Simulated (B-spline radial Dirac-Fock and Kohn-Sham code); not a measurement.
Z = 111 (roentgenium), transition energy 516 keV. These are calculated numbers from an atomic code on a B-spline grid; the model is a Dirac-Hartree-Slater potential of the neutral atom with a Latter tail (no hole, which puts coefficients of high multipoles low close above an edge), finite nucleus with surface currents. Subshells that would emit electrons below 1 keV are left out.

Q: A pure transition shows α(K) = 2.44, L1/L2 = 3.40 and L1/L3 = 5.21. What is its multipolarity?
A. M1
B. E3
C. M2
D. E4
E. E1
F. M4
G. E2
H. M3

A: H. For comparison, α(K), L1/L2, L1/L3 are E1 0.0174, 2.60, 8.82; E2 0.0582, 0.479, 3.43; E3 0.132, 0.322, 3.57; E4 0.253, 0.262, 3.29; M1 0.971, 4.60, 558; M2 1.69, 4.36, 26.6; M4 3.57, 2.77, 2.13.
